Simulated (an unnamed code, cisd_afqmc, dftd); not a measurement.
System: BNH4, charge 0, singlet. BNH4 (SMILES BN).
B3LYP-D3(BJ)/def2-TZVP minimum from the unnamed code:
```xyz
6

B     -0.7766     0.0323    -0.0041
N      0.6098    -0.0254     0.0032
H     -1.3984    -0.9854    -0.0254
H     -1.3119     1.0982     0.0110
H      1.1972     0.7922     0.0209
H      1.1274    -0.8889    -0.0085
```
Charge 0, spin multiplicity 1.

Quantity: enthalpy of formation at 298 K (by atomisation, with harmonic B3LYP-D3(BJ) thermal terms and the atoms' measured values of the G2/97 table; no spin-orbit terms), in kcal/mol. Open shells are spin-unrestricted; no spin-orbit coupling. Correlated methods leave the cores frozen. Rows without X2C or -DK are non-relativistic. AFQMC is phaseless with a CISD trial state; ± is one standard error, without the phaseless bias. Outlying blocks are dropped, and bars are widened where a walk drifts. Over all cases where full CI ran beside it in this data, AFQMC minus full CI had a median of +0.1 mEh and passed +0.4 mEh in a tenth of the cases. CBS(X,Y): correlation extrapolated as X^-3, Hartree-Fock from the larger set (Q,5: extrapolated as (X+1)exp(-9√X)). A bracket is a step between two methods taken in the basis named. The functionals are non-relativistic, so their misses hold any scalar relativity. '+ core + X2C': CCSD(T) terms for core correlation (cc-pwCVTZ) and scalar relativity (cc-pVTZ-DK). Where a partner has so few electrons that a lower coupled-cluster level is exact, that level stands in.

```tsv
level	program	enthalpy of formation at 298 K (kcal/mol)	difference against the last row
HF/CBS(cc-pVQZ,cc-pV5Z)	unnamed code	108.0	126.7
r2SCAN-D3(BJ)/def2-TZVPD	unnamed code + dftd3	-18.3	0.4
r2SCANh/def2-TZVPD	unnamed code	-15.6	3.1
CCSD/cc-pVDZ	unnamed code	25.4	44.1
CCSDT(Q)/cc-pVTZ	unnamed code	-5.3	13.4
AFQMC/CISD/cc-pVDZ	cisd_afqmc	21.3 ± 0.2	40.0
CCSD(T)/CBS(cc-pVQZ,cc-pV5Z) + [CCSDT(Q) - CCSD(T)]/cc-pVTZ + core + X2C	unnamed code	-18.7	0.0
CCSD(T)/CBS(cc-pVQZ,cc-pV5Z) + [CCSDT(Q) - CCSD(T)]/cc-pVTZ + [CCSDTQ - CCSDT(Q)]/cc-pVDZ + core + X2C	unnamed code	-18.7	0.0
```
